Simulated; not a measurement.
The mendelevium ion Md83+, 18 electrons, occupied as [Ar]. Method: non-relativistic Kohn-Sham, LB94 model potential, spin-polarised, spherical densities, point nucleus; relativity is left out, which matters for an element this heavy; computed with a radial shooting solver on a logarithmic mesh with Libxc functionals.

Normalised radial functions P(r) = r R(r), r in bohr:

r,2s,3s,3p
0.001475,0.8694,0.4495,0.0219
0.001637,0.9485,0.4903,0.0268
0.001831,1.0393,0.5373,0.0332
0.002031,1.1289,0.5835,0.0404
0.002272,1.2307,0.6359,0.0500
0.002521,1.3294,0.6867,0.0608
0.00282,1.4395,0.7433,0.0749
0.003129,1.5441,0.7970,0.0907
0.0035,1.6577,0.8550,0.1114
0.003914,1.7698,0.9122,0.1364
0.004343,1.8703,0.9630,0.1643
0.004858,1.9711,1.0136,0.2002
0.00539,2.0541,1.0546,0.2398
0.006029,2.1271,1.0897,0.2903
0.00669,2.1748,1.1112,0.3453
0.007483,2.1978,1.1187,0.4146
0.008303,2.1866,1.1077,0.4890
0.009287,2.1317,1.0722,0.5810
0.01039,2.0243,1.0079,0.6859
0.01153,1.8703,0.9185,0.7949
0.01289,1.6390,0.7863,0.9244
0.01431,1.3583,0.6279,1.0545
0.016,0.9816,0.4174,1.2026
0.01775,0.5627,0.1855,1.3439
0.01986,0.0412,-0.0995,1.4941
0.02204,-0.4999,-0.3905,1.6243
0.02465,-1.1285,-0.7205,1.7444
0.02757,-1.7816,-1.0505,1.8303
0.03059,-2.3839,-1.3368,1.8658
0.03421,-2.9944,-1.5973,1.8404
0.03796,-3.4924,-1.7681,1.7431
0.04246,-3.9175,-1.8452,1.5447
0.04712,-4.1792,-1.7923,1.2639
0.0527,-4.2929,-1.5800,0.8542
0.05848,-4.2317,-1.2302,0.3794
0.06541,-3.9904,-0.6962,-0.2153
0.07316,-3.5905,-0.0279,-0.8632
0.08118,-3.1130,0.6673,-1.4710
0.0908,-2.5353,1.4284,-2.0778
0.1007,-1.9897,2.0755,-2.5450
0.1127,-1.4425,2.6296,-2.8928
0.125,-1.0063,2.9532,-3.0378
0.1399,-0.6348,3.0590,-2.9880
0.1552,-0.3841,2.9315,-2.7633
0.1736,-0.2045,2.5891,-2.3711
0.1942,-0.0983,2.1060,-1.8875
0.2154,-0.0450,1.6099,-1.4215
0.241,-0.0172,1.1037,-0.9634
0.2674,-0.0062,0.7117,-0.6169
0.2991,-0.0018,0.4000,-0.3453
0.3318,-0.0005,0.2109,-0.1819
0.3712,-0.0001,0.0935,-0.0808
0.4118,0.0000,0.0387,-0.0335
0.4606,0.0000,0.0128,-0.0112

2s: eigenvalue -28942 eV, 1 radial node at r = 0.0200 bohr, <r> = 0.0617 bohr, 90 % of the charge inside 0.0942 bohr. 3s: eigenvalue -11957.3 eV, 2 radial nodes at r = 0.0191, 0.0735 bohr, <r> = 0.145 bohr, 90 % of the charge inside 0.209 bohr. 3p: eigenvalue -11733.4 eV, 1 radial node at r = 0.0629 bohr, <r> = 0.136 bohr, 90 % of the charge inside 0.201 bohr.

The run behind this took 0.09 s (wall time) on one thread (processor not recorded).
